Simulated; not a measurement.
Values are calculated unless marked as measured or tabulated.
All-electron atom: Cr13+ in [Ne] 3s1.

Level of theory: non-relativistic Kohn-Sham, PBE, spin-polarised, spherical densities, point nucleus; open shells are filled with parallel spins first (a radial shooting solver on a logarithmic mesh with Libxc functionals).

Energy parts (eV):
| part | energy |
|---|---|
| total | -26433.135 |
| kinetic | 26421.796 |
| electron-nucleus | -58123.812 |
| Hartree | 6296.287 |
| exchange-correlation | -1027.406 |

Orbitals (lengths in bohr, moments of r in powers of bohr):
| orbital | occ. | eigenvalue (eV) | <r^4> |
|---|---|---|---|
| 1s up | 1 | -6222.965 | 0.00007781 |
| 1s down | 1 | -6222.232 | 0.00007782 |
| 2s up | 1 | -1024.873 | 0.01737 |
| 2s down | 1 | -1023.752 | 0.01728 |
| 2p up | 3 | -929.4211 | 0.01297 |
| 2p down | 3 | -928.4200 | 0.01288 |
| 3s up | 1 | -370.1179 | 0.6120 |
| 3s down | 0 | -363.6567 | 0.6015 |

The highest occupied level is 3s up at -370.12 eV. The density falls to 0.001 e/bohr^3 at r = 1.58 bohr. Spin moment in Bohr magnetons: 1. The spin density at the nucleus is 82.37 e/bohr^3 (1s 0.64, 2s -0.30, 3s 82.02), a Fermi contact field of 4.32e+03 T. Virial ratio -V/T = 2.00043. Summed over all electrons, <r^2> = 1.341 bohr^2, which gives a Langevin (diamagnetic) susceptibility term of -1.06 x 10^-6 cm^3/mol. The electron density at the nucleus is 9324 e/bohr^3.

The calculation behind this needed 0.08 s on one thread (processor not recorded).
